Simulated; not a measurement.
Reaction (ligand exchange at a P–S bond): `PSC=[Se]` + `NCS` → `NCSP` + `SC=[Se]`

Program: an electronic-structure code. Geometries: PBE0-D4/def2-TZVP. ΔE: electronic, gas phase. CCSD(T)/CBS is the MP2 limit (def2-TZVPP, def2-QZVPP) plus CCSD(T) − MP2 in def2-TZVPP, frozen cores. Functionals use def2-TZVPP. B3LYP here is the variant with VWN-RPA as its local correlation; programs differ in this. For Se outer-core shells are correlated without core-valence functions, which leaves a few kJ/mol of doubt a bond. Scalar relativity is left out up to krypton. One conformer a species, not always the lowest.

(1) Is it downhill or uphill in electronic energy at CCSD(T)/CBS, and by how much? (Estimate.)

(2) What do these levels give: r2SCAN-D4, BHLYP-D4, CAM-B3LYP-D4, ωB97M-V, B3LYP, MP2/CBS(def2)? (An estimate is asked.)

Largest T1 diagnostic among the species: 0.017.

Answers

(1) Computed: Downhill: ΔE = -19.7 kJ/mol.

(2) Computed: r2SCAN-D4 -26.2, BHLYP-D4 -22.1, CAM-B3LYP-D4 -22.3, ωB97M-V -22.2, B3LYP -21.2, MP2/CBS(def2) -19.7 kJ/mol.

Leaving LDA and LC-ωPBE aside and taking each functional with its dispersion term where it has one, the values, not all of them listed here, spread over 5.0 kJ/mol, from r2SCAN-D4 to B2PLYP. LDA lies −3.6 kJ/mol from PBE without D4. At CCSD(T), def2-SVP lies −6.9 kJ/mol from the extrapolated value and def2-TZVPP −0.9 kJ/mol.

Wall times of runs on species here (5 to 10 atoms): LC-wPBE/def2-TZVPP single point (4 runs), 1.6 to 4.5 s each; CAM-B3LYP-D4/def2-TZVPP single point (4 runs), 1.9 to 6.5 s each; wB97M-V/def2-TZVPP single point (4 runs), 7 to 22 s each; PBE0-D4/def2-TZVP vibrational analysis (4 runs), 53 s to 3.3 min each. They ran on 2 threads of Arm Neoverse V1 or Arm Neoverse V2. The hosts were shared with other jobs. The program was a development build.
